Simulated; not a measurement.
Cost and result for the atomization energy of CH3FSeSi, SMILES `FC1[SiH2][Se]1` (7 atoms, 7 bonds).

Total charge 0; spin multiplicity 1. Correlated methods include outer-core shells of Se, which these sets cover unevenly. Scalar relativity is left out up to krypton. All single points use the PBE0-D4/def2-TZVP geometry. Program: an electronic-structure code. All runs use 2 threads of an AMD EPYC 7B13 on a shared host. Times are those of one run each, without the atoms' runs, and a repeat can differ threefold. Electronic energies, without spin–orbit coupling; frozen cores. CCSD(T)/CBS adds CCSD(T) − MP2 in def2-TZVPP to the MP2 limit, and its time is that of the two runs behind it. T1 = 0.012. With those shells the extrapolation isn't a true limit. HSE06 is the plane-wave form, built on full-range PBE exchange.

CCSD(T)/CBS is a level of theory with its own doubt, some kJ/mol a heavy atom from the limit and from the frozen cores, so smaller differences don't rank the functionals.

```json
{"level": "LDA (SPW92)/def2-TZVPP", "functions": "194", "wall time": "1.3 s", "atomization (kJ/mol)": "2680.8", "difference from CCSD(T)/CBS": "394.0", "per bond": "56.3"}
{"level": "PBE0-D4/def2-TZVPP", "functions": "194", "wall time": "3.2 s", "atomization (kJ/mol)": "2285.8", "difference from CCSD(T)/CBS": "-1.0", "per bond": "-0.1"}
{"level": "HSE06-D4/def2-TZVPP", "functions": "194", "wall time": "3.6 s", "atomization (kJ/mol)": "2287.6", "difference from CCSD(T)/CBS": "0.8", "per bond": "0.1"}
{"level": "CAM-B3LYP-D4/def2-TZVPP", "functions": "194", "wall time": "3.7 s", "atomization (kJ/mol)": "2270.9", "difference from CCSD(T)/CBS": "-15.9", "per bond": "-2.3"}
{"level": "CCSD(T)/def2-SVP", "functions": "93", "wall time": "4.4 s", "atomization (kJ/mol)": "2098.4", "difference from CCSD(T)/CBS": "-188.4", "per bond": "-26.9"}
{"level": "r2SCAN-D4/def2-TZVPP (with forces)", "functions": "194", "wall time": "4.6 s", "atomization (kJ/mol)": "2300.3", "difference from CCSD(T)/CBS": "13.5", "per bond": "1.9"}
{"level": "B2PLYP/def2-TZVPP", "functions": "194", "wall time": "5.5 s", "atomization (kJ/mol)": "2243.2", "difference from CCSD(T)/CBS": "-43.6", "per bond": "-6.2"}
{"level": "PBE-QIDH/def2-TZVPP", "functions": "194", "wall time": "6 s", "atomization (kJ/mol)": "2262.5", "difference from CCSD(T)/CBS": "-24.3", "per bond": "-3.5"}
{"level": "ωB97X-V/def2-TZVPP", "functions": "194", "wall time": "8 s", "atomization (kJ/mol)": "2294.1", "difference from CCSD(T)/CBS": "7.3", "per bond": "1.0"}
{"level": "B97M-V/def2-TZVPP", "functions": "194", "wall time": "8.5 s", "atomization (kJ/mol)": "2288.9", "difference from CCSD(T)/CBS": "2.1", "per bond": "0.3"}
{"level": "MP2/def2-QZVPP", "functions": "363", "wall time": "19 s", "atomization (kJ/mol)": "2308.4", "difference from CCSD(T)/CBS": "21.6", "per bond": "3.1"}
{"level": "CCSD(T)/def2-TZVPP", "functions": "194", "wall time": "81 s", "atomization (kJ/mol)": "2208.5", "difference from CCSD(T)/CBS": "-78.3", "per bond": "-11.2"}
{"level": "CCSD(T)/CBS(def2)", "functions": "–", "wall time": "99 s", "atomization (kJ/mol)": "2286.8", "difference from CCSD(T)/CBS": "0.0", "per bond": "0.0"}
```

Leaving LDA and LC-ωPBE aside and taking each functional with its dispersion term where it has one, the values, not all of them listed here, spread over 166.3 kJ/mol, from BHLYP-D4 to PBE-D4. LDA lies +350.2 kJ/mol from PBE without D4, its usual overbinding. From r2SCAN to r2SCAN0 (25 % exact exchange), in def2-TZVPP and without D4, the atomization energy moves by −55.4 kJ/mol: exact exchange takes away binding that semilocal exchange gives to molecules. In def2-TZVPP, CCSD(T) changes the Hartree–Fock value by +653.6 kJ/mol (the triples alone add +49.7 kJ/mol) and MP2 changes it by +707.5 kJ/mol; breaking electron pairs costs correlation energy, which Hartree–Fock lacks.

For some Ge, Se and Sn compounds the MP2-based and the directly extrapolated limit differ by 10 to 25 kJ/mol.
